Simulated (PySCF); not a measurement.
**Computed properties of B(H)(F)2(HOMe) (CH5BF2O), SMILES CO.FBF (of its parts, which are bonded in the computed structure), neutral, multiplicity 1**

B(H)(F)2(HOMe) (CH5BF2O), SMILES CO.FBF (of its parts, which are bonded in the computed structure), neutral, multiplicity 1. Geometry: B3LYP-D3(BJ)/def2-SVP. The values are those of a single conformer. All values are computed for the isolated molecule unless a solvent is named; none is compared with measurement here.

**Structure.** All 24 harmonic modes at B3LYP-D3(BJ)/def2-SVP (PySCF) are real, so it is a minimum.

**Vibrations.** The strongest infrared lines (harmonic, unscaled, degenerate partners summed) lie at 2565 cm⁻¹ (249 km/mol, H 91 %, B 9 %), 1319 cm⁻¹ (245 km/mol, B 43 %, H 39 %, F 9 %), 980 cm⁻¹ (211 km/mol, C 38 %, H 29 %, O 26 %). The softest mode is at 66 cm⁻¹ and the zero-point energy is 45.8 kcal/mol.

**Electronic structure.** r2SCAN/def2-TZVP (PySCF) places the frontier levels at -7.76 and -0.04 eV, a gap of 7.72 eV, and gives a dipole moment of 4.63 D and a mean polarisability of 35.1 bohr³. PBE/def2-TZVP (PySCF) at the same geometry gives -7.36 and -0.74 eV, so its gap is 1.10 eV narrower. An orbital gap is neither the optical nor the fundamental gap.

**Excitations.** TDA-CAM-B3LYP/def2-SVPD (PySCF) has S1 at 8.09 eV (153 nm, f = 0.029, weak); the most intense of the 10 singlets computed lies at 10.56 eV (f = 0.14). T1 (TDA) is at 7.75 eV, 0.34 eV under S1. TDA-PBE/def2-SVPD (PySCF) puts S1 at 6.58 eV. No vertical singlet excitation falls in the visible range (under 3.1 eV).

**NMR.** GIAO shifts at HF/pcSseg-1 (PySCF) (non-relativistic, atoms alike by connectivity averaged): ¹³C at 49.7 ppm against TMS; ¹H from 2.4 to 4.1 ppm against TMS; ¹⁹F at -120.5 ppm against CFCl3; ¹¹B at -6.0 ppm against BF3.
